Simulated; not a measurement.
Lv I, configuration [Rn] 5f14 6d8 7s2 7p4 7d2 (a chosen configuration; the ground configuration is not known). Method: Dirac Kohn-Sham, PBE, spin-unpolarised, spherical densities, point nucleus; open shells fill j = l - 1/2 first; computed with a radial shooting solver on a logarithmic mesh with Libxc functionals.

Normalised radial functions P(r) = r R(r) (large component), r in bohr:

```
   r/bohr * 7p1/2, o 7d5/2 (the largest magnitude, 0.816, reaches the edge; | marks zero, & curves that meet)
0.0004332                             o*
0.0005125                             o*
0.0006111                             o*
0.0007229                             o*
 0.000862                             o*
  0.00102                             o*
 0.001216                             o*
 0.001438                             o*
 0.001702                             o*
 0.002029                             o*
   0.0024                             o *
 0.002862                             o *
 0.003386                             o *
 0.004037                             o *
 0.004776                             o *
 0.005649                             o  *
 0.006736                             o  *
 0.007969                             o  *
 0.009502                             o   *
  0.01124                             o   *
   0.0134                             o   *
  0.01586                             o   *
  0.01876                             o  *
  0.02237                             o  *
  0.02646                             |o*
  0.03155                             *o
  0.03732                            *|o
   0.0445                          *  |o
  0.05264                         *   | o
  0.06227                        *    | o
  0.07426                        *    | o
  0.08784                          *  |o
   0.1047                             |&
   0.1239                             o   *
   0.1478                            o|      *
   0.1748                           o |      *
   0.2068                           o |  *
   0.2465                           *o|
   0.2916                      *      o
   0.3478                   *         | o
   0.4114                      *      |  o
   0.4906                             |* o
   0.5803                             | o      *
   0.6865                            o|             *
   0.8186                          o  |           *
   0.9683                        o    |    *
    1.155                      * o    |
    1.366           *             o   |
    1.629    *                       o|
    1.927  *                          | o
    2.279     *                       |     o
    2.718          *                  |        o
    3.215                *            |           o
    3.834                      *      |            o
    4.535                         *   |             o
    5.407                            *|             o
    6.397                             *           o
    7.567                             *         o
    9.023                             *       o
    10.67                             *     o
    12.73                             *   o
    15.06                             * o
    17.95                             *o
    21.24                             &
```

7p1/2: eigenvalue -18.558 eV, 5 radial nodes at r = 0.0325, 0.101, 0.231, 0.481, 1.04 bohr, <r> = 2.13 bohr, 90 % of the charge inside 3.07 bohr. 7d5/2 (empty): eigenvalue -0.953 eV, 4 radial nodes at r = 0.116, 0.290, 0.658, 1.73 bohr, <r> = 6.09 bohr, 90 % of the charge inside 9.61 bohr.

The calculation behind this took 0.34 s on one thread (processor not recorded).
